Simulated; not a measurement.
The numbers below are computed, except where a source is named.
Ionisation ladder of gold, from Au to Au9+. Each ion is in the ground configuration listed by NIST, and IE = E(next ion) - E(this ion). Code: a radial shooting solver on a logarithmic mesh with Libxc functionals. Model: scalar-relativistic Kohn-Sham, r2SCAN, spin-polarised, spherical densities, finite nucleus; open shells are filled with parallel spins first (spin-orbit coupling, left out, can overturn this in heavy ions); meta-GGA in the generalised Kohn-Sham scheme; Fermi nuclear charge, rms radius 5.4371 fm.

species       configuration  E (hartree)  IE, Delta-SCF (eV)  -e(HOMO) (eV)     HOMO  <r> HOMO (bohr)  IE, NIST (eV)    kind  error (eV)
Au       [Xe] 4f14 5d10 6s1  -19009.8029               9.548          6.375    6s up             2.81          9.226    exp.      +0.322
Au+          [Xe] 4f14 5d10  -19009.4520              21.161         15.465       5d             1.56          20.20    exp.      +0.958
Au2+          [Xe] 4f14 5d9  -19008.6744              33.370         27.081  5d down             1.49             30  theory      +3.370
Au3+          [Xe] 4f14 5d8  -19007.4480              46.594         39.843  5d down             1.43             45  theory      +1.594
Au4+          [Xe] 4f14 5d7  -19005.7357              60.608         53.504  5d down             1.38             60  theory      +0.608
Au5+          [Xe] 4f14 5d6  -19003.5084              75.126         67.843  5d down             1.33             74  theory      +1.126
Au6+          [Xe] 4f14 5d5  -19000.7476              97.047         88.911    5d up             1.29             94  theory      +3.047
Au7+          [Xe] 4f14 5d4  -18997.1812              113.76         105.35    5d up             1.26            112  theory        +1.8
Au8+          [Xe] 4f14 5d3  -18993.0005              131.00         122.35    5d up             1.23            130  theory        +0.9
Au9+          [Xe] 4f14 5d2  -18988.1865              148.66         139.82    5d up             1.20            149  theory        -0.3

Reference values: NIST Atomic Spectra Database (exp. = measured, semi-emp. = semi-empirical, theory = theoretical value adopted there). Errors are taken from the NIST values before rounding. The ionisation energy per charge of the ion left behind rises most, in proportion, at Au+ ([Xe] 4f14 5d10), from 9.548 to 10.581 eV. Open shells are spherical and high-spin; term and fine-structure splittings are not resolved. Spin-orbit splitting is averaged out at the scalar-relativistic level.

Run times: 11 timed runs behind this took 0.32 to 5.8 s of wall time each (median 0.35 s), on one thread (processor not recorded).
